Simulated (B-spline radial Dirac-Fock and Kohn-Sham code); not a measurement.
Photoelectron lines of Ra at 200 eV

System: neutral radium, configuration [Rn] 7s2.

Method: a relativistic central-field model (Hartree-Slater potential of the initial state, Latter tail, multipole expansion of the photon field, Dirac-Fock thresholds). Computed with a radial finite-basis atomic code. The asymmetry parameter β is from the dipole term alone. Kinetic energies are from the vacuum level.

The last column is dσ/dΩ = σ/(4π) · [1 − (β/2) P₂(cos θ)] at θ = 0° from the beam of unpolarised light.

```
subshell  electrons  binding (eV)  kinetic (eV)  σ (kb)      β  dσ/dΩ (kb/sr)
   5p3/2          4         168.0         32.04       ?      ?              ?
   5d3/2          4         80.26         119.7     167   1.57           2.88
   5d5/2          6         74.67         125.3     198   1.03           7.62
      6s          2         42.33         157.7    28.7   1.08           1.05
   6p1/2          2         24.78         175.2    25.7   0.21           1.83
   6p3/2          4         18.80         181.2    59.0  -0.16           5.06
      7s          2          4.35         195.6    3.76   1.24          0.114
```

Q: What are σ and β for 5p3/2?

A: σ = 349 kb, the largest of all subshells and 42 % of the total, and β = -0.20, which gives dσ/dΩ = 30.6 kb/sr.
